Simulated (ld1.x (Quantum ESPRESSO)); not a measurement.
# revPBE PAW dataset for thallium (Tl), scalar-relativistic all-electron reference.

thallium, PAW, made with ld1.x (Quantum ESPRESSO) 7.5 (revPBE, scalar-relativistic). Core [Xe], reference 4f14 5d10 6s2 6p1. Waves: 6s (bound): rcut 1.70, rcutus 2.10 bohr; 6s channel at 1.95 Ry: rcut 1.70, rcutus 2.10 bohr; 6p (bound): rcut 1.95, rcutus 2.70 bohr; 6p channel at 3.45 Ry: rcut 1.95, rcutus 2.70 bohr; 5d (bound): rcut 1.05, rcutus 1.20 bohr; 5d channel at 1.45 Ry: rcut 1.05, rcutus 1.20 bohr; 4f (bound): rcut 0.35, rcutus 0.45 bohr; 4f channel at -6.65 Ry: rcut 0.35, rcutus 0.45 bohr. Local part: all-electron potential smoothed inside 0.70 bohr (lloc = -2). Core correction: a·sin(br)/r model core inside 0.25 bohr. Augmentation charge: BESSEL, radius 0.35 bohr.

Does this generation succeed?

No. ld1.x (Quantum ESPRESSO) 7.5 stopped with "compute_chi: chi too large beyond r_c": the function χ = (ε − T − V_loc)φ does not vanish beyond the cutoff radius.

Run time: the calculation behind this lasted 0.15 s of wall time on one thread (processor not recorded).
